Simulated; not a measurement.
Reaction (ligand exchange at the Si–C bond): `C[AsH]C[SiH3]` + `N[SiH2][SiH2]Cl` → `[SiH3]N[SiH2][SiH2]Cl` + `C[AsH]C`

Program: an electronic-structure code. Geometries: PBE0-D4/def2-TZVP. ΔE: electronic, gas phase. CCSD(T)/CBS adds triple-zeta CCSD(T) − MP2 to the extrapolated MP2 energy (def2 sets, frozen cores). Functionals use def2-TZVPP. For As outer-core shells are correlated without core-valence functions, which leaves a few kJ/mol of doubt a bond. Scalar relativity is left out up to krypton. One conformer a species, not always the lowest.

CCSD(T)/CBS gives -0.55 eV.

(1) Another level gave -0.63 eV. Which?
A. revPBE/def2-TZVPP
B. B97M-V/def2-TZVPP
C. BHLYP-D4/def2-TZVPP
D. PBE0-D4/def2-TZVPP

Largest T1 diagnostic among the species: 0.011.

Answers

(1) C. BHLYP-D4 -0.63, PBE0-D4 -0.52, B97M-V -0.56, revPBE -0.44 eV.

From PBE to PBE0 (25 % exact exchange), in def2-TZVPP and without D4, ΔE moves by −0.03 eV. Leaving LDA and LC-ωPBE aside and taking each functional with its dispersion term where it has one, the values, not all of them listed here, spread over 0.14 eV, from BHLYP-D4 to PBE-D4. At CCSD(T), def2-SVP lies −0.03 eV from the extrapolated value and def2-TZVPP −0.01 eV.

CCSD(T)/CBS has its own doubt, a few kJ/mol and more with outer-core shells, so smaller differences from it don't rank the levels.

Wall-clock times of runs on species here (10 to 13 atoms): LC-wPBE/def2-TZVPP single point (3 runs), 4.1 to 4.4 s each; CCSD(T)/def2-TZVPP single point (4 runs), 2.6 to 10 min each. They ran on 2 to 4 threads of various AMD EPYC, Arm Neoverse and Intel Xeon processors (where recorded). Some hosts were shared, and the program was a development build.
